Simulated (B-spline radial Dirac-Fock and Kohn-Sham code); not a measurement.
**Pa⁴⁴⁺: L3-M45M45 lines in intermediate coupling**

System: Pa⁴⁴⁺, configuration [Kr] 4d10 4f1.

The run's input, task.json:

```json
{"items": [{
  "Z": 91,
  "q": 44,
  "cfg": [[1, 0, 2], [2, 0, 2], [2, 1, 6], [3, 0, 2], [3, 1, 6], [3, 2, 10], [4, 0, 2], [4, 1, 6], [4, 2, 10], [4, 3, 1]],
  "A": 231,
  "rrms": 5.6995,
  "do": ["binding", "quiet", "double"]
}]}
```

Launch: `python xray_run.py task.json out`

The computed values come from a radial atomic solver: multi-electron Dirac-Fock with separately optimised hole states, Breit and Lamb-shift corrections added in first order. The two-hole levels come from diagonalising the Coulomb interaction among the jj configurations; intensities are independent-particle Coulomb rates. Kinetic energies are from the vacuum level. Correlation and solid-state effects are left out. Open outer shells are spectators and are not coupled to the holes.

```
kinetic energy (eV)  J  leading jj holes (weight)  leading LS term (weight)  intensity (%)
             7409.3  0                M4M4 (1.00)                ³P0 (0.54)            0.5
             7439.8  2                M4M4 (1.00)                ³F2 (0.63)            2.7
             7598.8  4                M4M5 (1.00)                ¹G4 (0.84)           47.3
             7600.0  1                M4M5 (1.00)                ³P1 (1.00)            0.5
             7605.7  2                M4M5 (1.00)                ³P2 (0.51)            6.1
             7618.2  3                M4M5 (1.00)                ³F3 (1.00)            7.9
             7748.9  0                M5M5 (1.00)                ¹S0 (0.54)            1.5
             7774.9  2                M5M5 (1.00)                ¹D2 (0.49)            7.9
             7785.8  4                M5M5 (1.00)                ³F4 (0.84)           25.6
```

The strongest line, by its leading LS label ¹G4, lies at 7598.8 eV. The mean weight of the leading component is 1.00 in jj and 0.71 in LS coupling, so jj labels describe these levels better.
